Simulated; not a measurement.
Computed with an electronic-structure code on PBE0-D4/def2-TZVP structures; ΔE is electronic, products minus reactants. CCSD(T)/CBS adds triple-zeta CCSD(T) − MP2 to the extrapolated MP2 energy (def2 sets, frozen cores). Functionals use def2-TZVPP. HSE06 is defined as in plane-wave codes. One conformer a species, not always the lowest. Close contacts that the SMILES don't draw, and that count in the energies: H···B 1.31 Å in `B[Si](B)(C)[SiH3]`.

Reaction (cleavage of the B–Si bond): `B[Si](B)(C)[SiH3]` + `SBS` → `BSBS` + `B[SiH](C)[SiH3]`

Q: Is it downhill or uphill in electronic energy at CCSD(T)/CBS, and by how much? (Best estimate.)

A: Computed: Downhill: ΔE = -14.2 kcal/mol.

Q: What do these levels give: revPBE-D4, HSE06-D4, r2SCAN0, HF/def2-TZVPP, MP2/def2-TZVPP, SCS-MP2/def2-TZVPP? (An estimate is asked.)

A: The calculation gave: revPBE-D4 -3.7, HSE06-D4 -6.5, r2SCAN0 -9.8, HF/def2-TZVPP -45.9, MP2/def2-TZVPP -11.3, SCS-MP2/def2-TZVPP -18.3 kcal/mol.

Largest T1 diagnostic among the species: 0.015.

Leaving LDA and LC-ωPBE aside and taking each functional with its dispersion term where it has one, the values, not all of them listed here, spread over 22.1 kcal/mol, from BHLYP-D4 to PBE-D4. LDA lies +11.5 kcal/mol from PBE without D4. In def2-TZVPP, CCSD(T) changes the Hartree–Fock value by +31.0 kcal/mol (the triples alone add +4.7 kcal/mol) and MP2 changes it by +34.6 kcal/mol.

Wall-clock times of runs on species here (6 to 15 atoms): revPBE-D4/def2-TZVPP single point (4 runs), 1.9 to 6 s each; PBE0-D4/def2-TZVPP single point (4 runs), 2.2 to 4.8 s each; PBE-D4/def2-TZVPP single point (4 runs), 2.4 to 7.5 s each; PBE0-D4/def2-TZVP vibrational analysis (4 runs), 46 s to 3.2 min each. They ran on 2 to 4 threads of Arm Neoverse V1 or Intel Xeon Platinum 8124M (where recorded). Some hosts were shared, and the program was a development build.
